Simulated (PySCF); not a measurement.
Molecule: `O=[N+]([O-])c1cccs1`, C4H3NO2S.

Geometry (Å), atoms numbered from 1 in this order:
```xyz
11

O     2.430    1.473   -0.798
N     2.009    0.349   -0.613
O     2.636   -0.678   -0.747
C     0.638    0.234   -0.203
C    -0.036   -0.928    0.078
C    -1.375   -0.659    0.449
C    -1.662    0.687    0.432
S    -0.322    1.649   -0.025
H     0.436   -1.908    0.013
H    -2.103   -1.425    0.719
H    -2.611    1.166    0.670
```

Geometry PBE0-D3(BJ)/def2-SVP throughout; GIAO in PySCF 2.14, gas phase, one conformer, non-relativistic; equivalent atoms averaged; functional PBE0.

(1) How do the absolute shieldings σ depend on the basis set? (a selection of nuclei; ppm; last column core-seconds on 1 thread of an Arm Neoverse V1, shared host)

(2) Which nucleus among those listed moves most, in ppm?

(3) Taking the largest basis, IGLO-III (319 functions), as the yardstick, rank the others by their worst heavy-atom deviation.

## Answers

(1) 
| basis set | functions | O1/O3 | C4 | C7 | C5 | C6 | S8 | H9 | H11 | H10 | core-s |
| --- | --- | --- | --- | --- | --- | --- | --- | --- | --- | --- | --- |
| cc-pVDZ | 131 | -238.8 | 38.3 | 62.3 | 70.6 | 72.1 | 350.4 | 23.60 | 24.11 | 24.40 | 13 |
| def2-SVP | 131 | -240.0 | 36.6 | 59.9 | 68.5 | 70.4 | 351.1 | 23.61 | 24.31 | 24.51 | 12 |
| aug-cc-pVDZ | 215 | -227.7 | 37.8 | 59.8 | 69.3 | 71.9 | 344.2 | 23.28 | 23.84 | 24.28 | 28 |
| def2-TZVP | 272 | -268.0 | 23.7 | 46.8 | 53.3 | 56.0 | 239.6 | 23.42 | 23.98 | 24.37 | 38 |
| cc-pVTZ | 286 | -262.3 | 25.8 | 48.2 | 55.3 | 57.4 | 303.7 | 23.29 | 23.81 | 24.24 | 43 |
| IGLO-III | 319 | -280.6 | 16.9 | 40.5 | 47.6 | 50.5 | 267.2 | 23.29 | 23.86 | 24.31 | 47 |

(2) S8 (aromatic ring sulfur): from 239.6 ppm with def2-TZVP to 351.1 ppm with def2-SVP. The smallest spread is 0.27 ppm, at H10. Proton shifts span only some 12 ppm, so a few tenths of a ppm matter as much there as several ppm in carbon.

(3) def2-TZVP 27.6 ppm (272 functions), cc-pVTZ 36.4 ppm (286 functions), aug-cc-pVDZ 77.0 ppm (215 functions), cc-pVDZ 83.2 ppm (131 functions), def2-SVP 83.9 ppm (131 functions).

A small basis that lands close on one nucleus may do so by chance; judge by the trend and by all nuclei.
